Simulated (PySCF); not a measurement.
**Telling isomers of C₄H₁₂ClNSi₃ apart by NMR**

- shielding tensors at PBE0/pcSseg-1 (GIAO)
- structure optimised with GFN2-xTB
- code: PySCF 2.14
- averaged over atoms made equivalent by symmetry, fast rotation or ring inversion, single conformer, non-relativistic Hamiltonian, gas phase

Referencing at the same level of theory: TMS for 1H, 13C. Where no couplings were computed, multiplicities follow the n + 1 count of equivalent neighbours, and m marks all less simple cases (inequivalent or close neighbours, rings, F or P nearby). Shifts are as computed. Against solution values, carbons near 30 ppm lie about +3 ppm off and those near 130 ppm about +5 ppm; carbons on Cl a further +6 ppm. Of 1309 compounds with measured shifts, 239 miss one by over three times the rms of a fit or turn the order of signals round; such compounds aren't used in these exercises. Carbons bonded to Cl come out too deshielded. OH and NH positions are gas-phase values without hydrogen bonding to other molecules.

(1) Tabulate the signals of `CC#C[C@@H]([SiH2]Cl)N([SiH3])[SiH3]`, `C=C/C([SiH2][SiH2]N)=C(/[SiH3])Cl`, `C=C/C([SiH2][SiH2]N)=C(\[SiH3])Cl` and their relative energies.

(2) What is the quickest way to tell CC#C[C@@H]([SiH2]Cl)N([SiH3])[SiH3] from C=C/C([SiH2][SiH2]N)=C(\[SiH3])Cl?

(3) What is the quickest way to tell CC#C[C@@H]([SiH2]Cl)N([SiH3])[SiH3] from C=C/C([SiH2][SiH2]N)=C(/[SiH3])Cl?

(4) What is the quickest way to tell C=C/C([SiH2][SiH2]N)=C(/[SiH3])Cl from C=C/C([SiH2][SiH2]N)=C(\[SiH3])Cl?

Results:

(1) 
| SMILES | carbon types | δC | δH | E rel. (kcal/mol) |
| --- | --- | --- | --- | --- |
| CC#C[C@@H]([SiH2]Cl)N([SiH3])[SiH3] | 2×C 1×CH 1×CH3 | 94.2, 82.4, 41.7, 5.0 | 5.00 (m, 1H), 4.99 (m, 1H), 4.67 (s, 6H), 3.57 (m, 1H), 2.16 (s, 3H) | 0.0 |
| C=C/C([SiH2][SiH2]N)=C(/[SiH3])Cl | 2×C 1×CH 1×CH2 | 151.4, 148.1, 146.7, 127.3 | 7.55 (m, 1H), 5.71 (m, 1H), 5.58 (m, 1H), 5.18 (t, 2H), 4.48 (s, 3H), 4.43 (t, 2H), -0.15 (br s, 2H) | 18.5 |
| C=C/C([SiH2][SiH2]N)=C(\[SiH3])Cl | 2×C 1×CH 1×CH2 | 165.5, 148.6, 148.4, 125.7 | 6.80 (m, 1H), 5.46 (m, 1H), 5.19 (m, 1H), 5.01 (t, 2H), 4.45 (s, 3H), 4.29 (t, 2H), -0.20 (br s, 2H) | 17.6 |

Energies are electronic energies at PBE0/pcSseg-1 on these geometries, without zero-point or thermal terms, each for the one conformer computed, which needn't be the lowest.

(2) Both give the same number of carbon signals, but DEPT or the intensities differ. The first has an alkyne carbon (C) at 82.4 ppm, the second a fully substituted alkene carbon (C) at 165.5 ppm. Their most deshielded carbons lie at 94.2 and 165.5 ppm. In the proton spectra the most deshielded non-exchanging signals are 5.00 (m, 1H) and 6.80 (m, 1H).

(3) Both give the same number of carbon signals, but DEPT or the intensities differ. The first has an alkyne carbon (C) at 82.4 ppm, the second an alkene CH at 146.7 ppm. Their most deshielded carbons lie at 94.2 and 151.4 ppm. In the proton spectra the most deshielded non-exchanging signals are 5.00 (m, 1H) and 7.55 (m, 1H).

(4) Both give the same number of carbon signals, with the same numbers of each carbon type, so the positions decide. The first has a fully substituted alkene carbon (C) at 151.4 ppm, the second a fully substituted alkene carbon (C) at 165.5 ppm. In the proton spectra the most deshielded non-exchanging signals are 7.55 (m, 1H) and 6.80 (m, 1H).

Cost: 3 timed runs behind this (PBE0/pcSseg-1 NMR shielding; inputs of 21 atoms) took 66 to 68 s of wall time each, on one thread of Arm Neoverse V1. The hosts were shared, so the times are rough.
